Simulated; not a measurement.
The gradient vanishes at this geometry of H10Si5.

```xyz
15

Si     1.7056     0.3130     0.2746
Si    -0.0168    -0.8977    -0.8663
Si    -1.6938     0.3180     0.3353
Si    -3.8732    -0.3163    -0.2418
Si     3.8612    -0.3272    -0.3805
H      1.5324     1.7753     0.0147
H      1.5614     0.0993     1.7475
H     -1.4974     0.1045     1.8022
H     -1.5259     1.7797     0.0687
H     -4.0937    -0.0900    -1.6967
H     -4.9009     0.4499     0.5156
H     -4.0651    -1.7660     0.0376
H      4.0589    -1.7775    -0.1083
H      4.9175     0.4361     0.3396
H      4.0299    -0.1011    -1.8424
```
Charge 0, spin multiplicity 1.

A frequency calculation with PBE0/def2-TZVP, restricted follows. What does it show?

Saddle of order 2, 80i, 79i cm⁻¹. Harmonic wavenumbers (cm⁻¹): 80i, 79i, 53, 87, 101, 101 (the lowest ones). The lowest imaginary mode moves mainly H8, H9, H7, H6, H10. Stepping along it and relaxing lowers the energy by 1.66 kcal/mol: the bonds are kept (that point against this one: sorted bond angles differing by up to 12°; Si–Si–Si–Si torsions 150° against 180°), and the point group is then C1 (very flat minimum (lowest mode 14 cm⁻¹; its symmetry is not resolved)). Another start of this set ends 53.7 kcal/mol lower than the final point ([SiH2]1[SiH2][SiH2][SiH2][SiH2]1; C1).
